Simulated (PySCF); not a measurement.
**NMR parameters of Hf(C5H4BH2)Cl3**

Hf(C5H4BH2)Cl3, C5H6BCl3Hf, point group C1.

Geometry:
| atom | x (Å) | y (Å) | z (Å) |
| --- | --- | --- | --- |
| Hf1 | -0.095 | 0.344 | -1.464 |
| C2 | 0.310 | -0.671 | 0.752 |
| B3 | 1.035 | -2.028 | 0.763 |
| C4 | -1.108 | -0.449 | 0.675 |
| C5 | -1.352 | 0.932 | 0.652 |
| C6 | -0.094 | 1.605 | 0.730 |
| C7 | 0.914 | 0.631 | 0.802 |
| H8 | 2.240 | -2.062 | 0.815 |
| H9 | 0.393 | -3.049 | 0.734 |
| H10 | -1.859 | -1.236 | 0.615 |
| H11 | -2.325 | 1.418 | 0.571 |
| H12 | 0.047 | 2.686 | 0.720 |
| H13 | 1.986 | 0.819 | 0.859 |
| Cl14 | 2.119 | 0.338 | -2.251 |
| Cl15 | -1.129 | 2.211 | -2.450 |
| Cl16 | -1.116 | -1.524 | -2.457 |

GIAO calculations in PySCF 2.14.0 with density-fitted response routines on the PBE0-D3(BJ)/def2-SVP structure: isolated species, scalar relativity only through the core potential, equivalent atoms averaged; basis pcSseg-1 (def2-TZVP on Hf).

Q: Give the isotropic shieldings (ppm) with B3LYP, PBE0.

A: 
```csv
atoms,environment,B3LYP,PBE0
Cl14/Cl15/Cl16,chlorine bonded to Hf,519,545
C4/C7,"carbon bonded to 2 C, Hf, H",43.3,49.5
C2,"carbon bonded to 2 C, B, Hf",45.0,52.1
C5/C6,"carbon bonded to 2 C, Hf, H",52.3,58.0
B3,"boron bonded to C, 2 H",28.7,31.3
H10/H13,"hydrogen on a carbon bonded to 2 C, Hf",24.08,23.85
H8/H9,hydrogen on a boron bonded to C,24.45,24.13
H11/H12,"hydrogen on a carbon bonded to 2 C, Hf",24.63,24.39
HOMO–LUMO gap (eV),–,5.03,5.43
```

Q: And the chemical shifts, against references computed in the same way?

A: 
```tsv
atoms	nucleus, reference	B3LYP	PBE0
Cl14/Cl15/Cl16	³⁵Cl, HCl	411	398
C4/C7	¹³C, TMS	135.9	134.9
C2	¹³C, TMS	134.3	132.3
C5/C6	¹³C, TMS	126.9	126.4
B3	¹¹B, BF3·OEt2	69.2	69.4
H10/H13	¹H, TMS	7.30	7.42
H8/H9	¹H, TMS	6.93	7.13
H11/H12	¹H, TMS	6.76	6.88
```

Q: Which part of the shielding of Cl14/Cl15/Cl16 depends on the functional?

A: Diamagnetic: B3LYP 1150, PBE0 1149 ppm; paramagnetic: B3LYP -630, PBE0 -604 ppm. The diamagnetic part, set mainly by inner electrons, hardly moves; the paramagnetic part goes with low-lying magnetically allowed excitations and carries the spread.

Hf is described by an effective core potential, so it has no shielding of its own here; spin–orbit effects on the atoms bonded to it, which can be large, are absent, and the values of these neighbours are rough.

Wall-clock times with 16 atoms in the input: B3LYP/pcSseg-1 Hf:def2-TZVP NMR shielding, 65 s; PBE0/pcSseg-1 Hf:def2-TZVP NMR shielding, 85 s. They ran on one thread of Arm Neoverse V1. Each time covers all that its run computed. The hosts were shared with other jobs.
